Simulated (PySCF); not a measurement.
These 4 structures share the formula C4H8FNSi2. Method: PBE0-D3(BJ)/def2-SVP geometry optimisation, gas phase (PySCF 2.14.0). One conformer each; no zero-point energy, no entropy. No frequencies were run at this level. Point groups hold within 0.08 Å.

Task: Order them by energy at this level, lowest first, and give relative energies in kcal/mol.
A. `[CH3:1][C@@H:2]1[SiH2:3][C@@H:4]([F:5])[Si@H:6]1[C:7]#[N:8]` with C1–C2–Si3–C4 -96°, C2–Si3–C4–F5 -148°, Si3–C4–Si6–C7 -89°, C1–C2–Si6–C4 97°
B. `[N:1]#[C:2][C@@H:3]1[CH2:4][SiH2:5][SiH2:6][C@@H:7]1[F:8]` with C2–C3–C4–Si5 -178°, C3–C4–Si5–Si6 24°, C4–Si5–Si6–C7 3°, Si5–Si6–C7–F8 86°
C. `[CH:1]#[C:2][Si@@H:3]1[CH2:4][C@@H:5]([F:6])[SiH2:7][NH:8]1` with C2–Si3–C4–C5 -87°, Si3–C4–C5–F6 -164°, C4–C5–Si7–N8 31°, C5–Si7–N8–Si3 -9°
D. `[N:1]#[C:2][Si@@H:3]1[SiH2:4][CH2:5][CH2:6][C@H:7]1[F:8]` with C2–Si3–Si4–C5 -108°, Si3–Si4–C5–C6 25°, Si4–C5–C6–C7 -52°, C5–C6–C7–F8 -61°

Result: D (0.0), C (2.0), B (10.6), A (14.8).

As drawn, the lowest has an Si–Si bond, which the highest lacks; the highest has a four-membered ring, which the lowest lacks. Neighbours under 2.5 kcal/mol apart (N#C[Si@@H]1[SiH2]CC[C@H]1F and C#C[Si@@H]1C[C@@H](F)[SiH2]N1) can change places with a better method, another conformer or zero-point energy.

```csv
SMILES,E (Eh),E rel (kcal/mol),dipole (D),point group,"A, B, C (MHz)"
N#C[Si@@H]1[SiH2]CC[C@H]1F,-889.81933,0.0,3.00,C1,"1815, 1152, 915.5"
C#C[Si@@H]1C[C@@H](F)[SiH2]N1,-889.81618,2.0,2.23,C1,"2303, 957.9, 816.7"
N#C[C@@H]1C[SiH2][SiH2][C@@H]1F,-889.80250,10.6,4.18,C1,"2266, 1060, 844.8"
C[C@@H]1[SiH2][C@@H](F)[Si@H]1C#N,-889.79576,14.8,4.82,C1,"1641, 1230, 916.6"
```

Task: How do the relative energies change in single points at wB97X-D/def2-SVPD (no added dispersion term) on the same geometries?

Result: 
```csv
SMILES,PBE0-D3(BJ)/def2-SVP (kcal/mol),wB97X-D/def2-SVPD (kcal/mol),shift
N#C[Si@@H]1[SiH2]CC[C@H]1F,0.0,1.7,+1.7
C#C[Si@@H]1C[C@@H](F)[SiH2]N1,2.0,0.0,-2.0
N#C[C@@H]1C[SiH2][SiH2][C@@H]1F,10.6,14.0,+3.4
C[C@@H]1[SiH2][C@@H](F)[Si@H]1C#N,14.8,14.6,-0.2
```

Each column counts from its own lowest isomer. C#C[Si@@H]1C[C@@H](F)[SiH2]N1 becomes the lowest; the largest shift is 3.4 kcal/mol.

Task: As an exercise, what shares would exp(−E/RT) give at 500 K from these electronic energies alone (no entropy, no degeneracies)?

Result: RT = 0.994 kcal/mol: N#C[Si@@H]1[SiH2]CC[C@H]1F 87.9 %, C#C[Si@@H]1C[C@@H](F)[SiH2]N1 12.1 %, N#C[C@@H]1C[SiH2][SiH2][C@@H]1F under 0.1 %, C[C@@H]1[SiH2][C@@H](F)[Si@H]1C#N under 0.1 %.

Wall time of the runs with 16 atoms in the input: TDDFT wB97X-D/def2-SVPD (4 runs), 29 to 88 s each; PBE0-D3(BJ)/def2-SVP geometry optimisation (4 runs), 72 s to 1.7 min each. They ran on one thread of AMD EPYC 9R45 or Intel Xeon Platinum 8488C (where recorded). Each time covers all that its run computed. Some hosts were shared, so the times are rough.
